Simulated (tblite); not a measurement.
Parent: `[F:1][CH:2]([F:3])[C@@H:4]1[CH2:5][CH2:6][C:7](=[S:8])[CH2:9]1` with F1–C2–C4–C5 180°, C2–C4–C5–C6 -85°, C4–C5–C6–C7 -25°, C5–C6–C7–S8 -173°, C6–C7–C9–C4 13°, C6H8F2S.

The geometries are computed with GFN2-xTB (gas phase). One conformer each, not checked by frequencies here.

| coordinate of the parent | value |
| --- | --- |
| F1–C2 | 1.356 Å |
| C2–F3 | 1.356 Å |
| C2–C4 | 1.526 Å |
| C4–C5 | 1.535 Å |
| C5–C6 | 1.531 Å |
| C6–C7 | 1.497 Å |
| C7=S8 | 1.617 Å |
| C7–C9 | 1.497 Å |
| C4–C9 | 1.532 Å |
| F1–C2–F3 | 106.1° |
| F1–C2–C4 | 110.5° |
| F3–C2–C4 | 110.9° |
| C2–C4–C5 | 111.0° |
| C2–C4–C9 | 110.0° |
| C5–C4–C9 | 104.0° |
| C4–C5–C6 | 104.7° |
| C5–C6–C7 | 105.4° |
| C6–C7–S8 | 125.3° |
| C6–C7–C9 | 109.7° |
| S8–C7–C9 | 125.0° |
| C4–C9–C7 | 105.2° |

Q: How does the shared frame change in `[O:1]=[C:2]1[CH2:3][C:4](=[S:5])[CH2:6][C@H:7]1[CH:8]([F:9])[F:10]` with C6–C7–C8–F9 52°, O1–C2–C3–C4 -169°, C2–C3–C4–S5 163°, C3–C4–C6–C7 16°, C4–C6–C7–C8 -127°, C6H6F2OS? Atoms pair as F1 = F10, C2 = C8, F3 = F9, C4 = C7, C5 = C2, C6 = C3, C7 = C4, S8 = S5, C9 = C6 (parent first).

A: 
```json
{"parent": "F1–C2", "relative": "F10–C8", "value in the relative": "1.353 Å", "change": "-0.003"}
{"parent": "C2–F3", "relative": "C8–F9", "value in the relative": "1.355 Å", "change": "-0.001"}
{"parent": "C2–C4", "relative": "C8–C7", "value in the relative": "1.528 Å", "change": "+0.002"}
{"parent": "C4–C5", "relative": "C7–C2", "value in the relative": "1.533 Å", "change": "-0.002"}
{"parent": "C5–C6", "relative": "C2–C3", "value in the relative": "1.506 Å", "change": "-0.025"}
{"parent": "C6–C7", "relative": "C3–C4", "value in the relative": "1.492 Å", "change": "-0.005"}
{"parent": "C7=S8", "relative": "C4=S5", "value in the relative": "1.615 Å", "change": "-0.002"}
{"parent": "C7–C9", "relative": "C4–C6", "value in the relative": "1.498 Å", "change": "+0.001"}
{"parent": "C4–C9", "relative": "C7–C6", "value in the relative": "1.531 Å", "change": "-0.001"}
{"parent": "F1–C2–F3", "relative": "F10–C8–F9", "value in the relative": "106.0°", "change": "-0.1"}
{"parent": "F1–C2–C4", "relative": "F10–C8–C7", "value in the relative": "110.9°", "change": "+0.4"}
{"parent": "F3–C2–C4", "relative": "F9–C8–C7", "value in the relative": "110.5°", "change": "-0.4"}
{"parent": "C2–C4–C5", "relative": "C8–C7–C2", "value in the relative": "108.5°", "change": "-2.5"}
{"parent": "C2–C4–C9", "relative": "C8–C7–C6", "value in the relative": "113.7°", "change": "+3.7"}
{"parent": "C5–C4–C9", "relative": "C2–C7–C6", "value in the relative": "106.4°", "change": "+2.4"}
{"parent": "C4–C5–C6", "relative": "C7–C2–C3", "value in the relative": "108.5°", "change": "+3.8"}
{"parent": "C5–C6–C7", "relative": "C2–C3–C4", "value in the relative": "106.2°", "change": "+0.8"}
{"parent": "C6–C7–S8", "relative": "C3–C4–S5", "value in the relative": "125.2°", "change": "-0.1"}
{"parent": "C6–C7–C9", "relative": "C3–C4–C6", "value in the relative": "109.7°", "change": "0.0"}
{"parent": "S8–C7–C9", "relative": "S5–C4–C6", "value in the relative": "125.1°", "change": "+0.1"}
{"parent": "C4–C9–C7", "relative": "C7–C6–C4", "value in the relative": "106.5°", "change": "+1.3"}
```

Of the parent's bonds, C5–C6 changes most (-0.025 Å). Bonds of the relative outside the shared frame: O1=C2 1.197 Å. Point group C1 → C1.

Q: How does the shared frame change in `[F:1][CH:2]([F:3])[C:4]1=[CH:5][C:6](=[S:7])[CH2:8][CH2:9]1` with F1–C2–C4–C5 -124°, C6H6F2S? Atoms pair as F1 = F3, C2 = C2, F3 = F1, C4 = C4, C5 = C9, C6 = C8, C7 = C6, S8 = S7, C9 = C5 (parent first).

A: 
| parent | relative | value in the relative | change |
| --- | --- | --- | --- |
| F1–C2 | F3–C2 | 1.359 Å | +0.003 |
| C2–F3 | C2–F1 | 1.358 Å | +0.002 |
| C2–C4 | C2–C4 | 1.495 Å | -0.031 |
| C4–C5 | C4–C9 | 1.496 Å | -0.039 |
| C5–C6 | C9–C8 | 1.533 Å | +0.002 |
| C6–C7 | C8–C6 | 1.502 Å | +0.005 |
| C7=S8 | C6=S7 | 1.628 Å | +0.011 |
| C7–C9 | C6–C5 | 1.438 Å | -0.059 |
| C4–C9 | C4=C5 | 1.342 Å | -0.190 |
| F1–C2–F3 | F3–C2–F1 | 105.8° | -0.3 |
| F1–C2–C4 | F3–C2–C4 | 110.6° | +0.1 |
| F3–C2–C4 | F1–C2–C4 | 110.8° | -0.1 |
| C2–C4–C5 | C2–C4–C9 | 121.0° | +10.0 |
| C2–C4–C9 | C2–C4–C5 | 126.6° | +16.6 |
| C5–C4–C9 | C9–C4–C5 | 112.4° | +8.4 |
| C4–C5–C6 | C4–C9–C8 | 103.7° | -1.0 |
| C5–C6–C7 | C9–C8–C6 | 105.2° | -0.2 |
| C6–C7–S8 | C8–C6–S7 | 126.0° | +0.7 |
| C6–C7–C9 | C8–C6–C5 | 108.3° | -1.4 |
| S8–C7–C9 | S7–C6–C5 | 125.7° | +0.7 |
| C4–C9–C7 | C4–C5–C6 | 110.4° | +5.2 |

Of the parent's bonds, C4–C9 changes most (-0.190 Å).

Q: How does the shared frame change in `[F:1][CH:2]([F:3])[C@@H:4]1[CH:5]=[CH:6][C:7](=[S:8])[CH2:9]1` with F1–C2–C4–C5 -63°, C6H6F2S? Atoms pair as F1 = F3, C2 = C2, F3 = F1, C4 = C4, C5 = C5, C6 = C6, C7 = C7, S8 = S8, C9 = C9 (parent first).

A: 
```tsv
parent	relative	value in the relative	change
F1–C2	F3–C2	1.353 Å	-0.003
C2–F3	C2–F1	1.353 Å	-0.003
C2–C4	C2–C4	1.530 Å	+0.004
C4–C5	C4–C5	1.500 Å	-0.035
C5–C6	C5=C6	1.338 Å	-0.193
C6–C7	C6–C7	1.439 Å	-0.058
C7=S8	C7=S8	1.627 Å	+0.010
C7–C9	C7–C9	1.504 Å	+0.007
C4–C9	C4–C9	1.537 Å	+0.005
F1–C2–F3	F3–C2–F1	106.3°	+0.2
F1–C2–C4	F3–C2–C4	110.5°	0.0
F3–C2–C4	F1–C2–C4	110.7°	-0.2
C2–C4–C5	C2–C4–C5	110.7°	-0.3
C2–C4–C9	C2–C4–C9	111.9°	+1.9
C5–C4–C9	C5–C4–C9	104.0°	0.0
C4–C5–C6	C4–C5–C6	111.9°	+7.2
C5–C6–C7	C5–C6–C7	110.9°	+5.5
C6–C7–S8	C6–C7–S8	126.3°	+1.0
C6–C7–C9	C6–C7–C9	108.2°	-1.5
S8–C7–C9	S8–C7–C9	125.5°	+0.5
C4–C9–C7	C4–C9–C7	105.0°	-0.2
```

Of the parent's bonds, C5–C6 changes most (-0.193 Å). Point group C1 → C1.

Q: How does the shared frame change in `[F:1][CH:2]([F:3])[C@@H:4]1[CH2:5][CH2:6][C:7](=[S:8])[C@@H:9]1[Cl:10]` with F1–C2–C4–C5 -178°, C2–C4–C5–C6 -162°, C4–C5–C6–C7 25°, C5–C6–C7–S8 178°, C6–C7–C9–Cl10 96°, C6H7ClF2S? Atoms pair as F1 = F1, C2 = C2, F3 = F3, C4 = C4, C5 = C5, C6 = C6, C7 = C7, S8 = S8, C9 = C9 (parent first).

A: 
| parent | relative | value in the relative | change |
| --- | --- | --- | --- |
| F1–C2 | F1–C2 | 1.354 Å | -0.002 |
| C2–F3 | C2–F3 | 1.355 Å | -0.001 |
| C2–C4 | C2–C4 | 1.522 Å | -0.004 |
| C4–C5 | C4–C5 | 1.534 Å | -0.001 |
| C5–C6 | C5–C6 | 1.531 Å | 0.000 |
| C6–C7 | C6–C7 | 1.497 Å | 0.000 |
| C7=S8 | C7=S8 | 1.614 Å | -0.003 |
| C7–C9 | C7–C9 | 1.500 Å | +0.003 |
| C4–C9 | C4–C9 | 1.527 Å | -0.005 |
| F1–C2–F3 | F1–C2–F3 | 106.2° | +0.1 |
| F1–C2–C4 | F1–C2–C4 | 110.4° | -0.1 |
| F3–C2–C4 | F3–C2–C4 | 110.0° | -0.9 |
| C2–C4–C5 | C2–C4–C5 | 113.6° | +2.6 |
| C2–C4–C9 | C2–C4–C9 | 114.7° | +4.7 |
| C5–C4–C9 | C5–C4–C9 | 103.2° | -0.8 |
| C4–C5–C6 | C4–C5–C6 | 103.6° | -1.1 |
| C5–C6–C7 | C5–C6–C7 | 105.6° | +0.2 |
| C6–C7–S8 | C6–C7–S8 | 126.2° | +0.9 |
| C6–C7–C9 | C6–C7–C9 | 109.0° | -0.7 |
| S8–C7–C9 | S8–C7–C9 | 124.8° | -0.2 |
| C4–C9–C7 | C4–C9–C7 | 103.7° | -1.5 |

Of the parent's bonds, C2–C4 and C4–C9 change most and about equally (-0.005 to -0.004 Å). Bonds of the relative outside the shared frame: C9–Cl10 1.806 Å. Point group C1 → C1.

Cost: 5 timed runs behind this (GFN2-xTB geometry optimisation; inputs of 15 to 17 atoms) needed 0.56 to 1.1 s of wall time each (median 0.82 s), on one thread of Intel Xeon. The hosts were shared with other jobs.
